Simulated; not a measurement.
`C[CH]([AlH2])[SiH2]F` + CH₃NH₂ → `CN[SiH2]F` + `C[CH2][AlH2]` at 298.15 K and 1 bar (ligand exchange at the Si–C bond).

Program: an electronic-structure code. Geometries: PBE0-D4/def2-TZVP. ΔE: electronic, gas phase. CBS: MP2 limit from def2 TZ/QZ plus the TZ coupled-cluster correction, frozen cores. One conformer a species, not always the lowest. Close contacts that the SMILES don't draw, and that count in the energies: F···Al 2.07 Å in `C[CH]([AlH2])[SiH2]F`.

```
               species  CCSD(T)/CBS energy (Eh)  H − E (kJ/mol)  S (J/(mol·K))
`C[CH]([AlH2])[SiH2]F`               -711.86618           256.5          360.1
                CH₃NH₂                -95.75281           180.0          240.4
           `CN[SiH2]F`               -485.32263           214.9          317.2
        `C[CH2][AlH2]`               -322.31200           219.9          307.9
```

H − E and S are ideal-gas, rigid-rotor, harmonic terms from PBE0-D4/def2-TZVP, for one conformer and one mirror image of each species. 1 Eh = 2625.50 kJ/mol, R = 8.31446 J/(mol·K).

By hand: ΔE, ΔH, ΔS and ΔG.

ΔE = (-485.32263) + (-322.31200) − (-711.86618) − (-95.75281) = -0.01564 Eh = -41.1 kJ/mol. Δ(H − E) = 214.9 + 219.9 − 256.5 − 180.0 = -1.7, so ΔH = -42.8 kJ/mol. ΔS = 317.2 + 307.9 − 360.1 − 240.4 = 24.6 J/(mol·K). ΔG = -42.8 − 298.15 × (24.6)/1000 = -50.1 kJ/mol.

By hand: the equilibrium constant, and the temperature at which ΔG would vanish if ΔH and ΔS stayed fixed.

log₁₀ K = −ΔG/(RT ln 10) = 8.8. ΔH and −TΔS have one sign here, so there is no such temperature.

ΔH outweighs TΔS. A doubt of 5 kJ/mol in ΔE shifts log₁₀ K by 0.9 here. Other conformers and mirror images would add mixing entropy, several J/(mol·K) or more a flexible species. These are equilibria of isolated gas molecules and say nothing of rates. Largest T1 diagnostic: 0.011 (customary marks: 0.02 for closed shells, 0.045 for open ones).

Wall-clock times of runs on species here (7 to 13 atoms): PBE0-D4/def2-TZVP relaxation (4 runs), 4.4 to 44 s each; PBE0-D4/def2-TZVP vibrational analysis (4 runs), 25 s to 3.2 min each. They ran on 2 to 4 threads of AMD EPYC 7R13 (where recorded). Some hosts were shared with other jobs. The program was a development build.
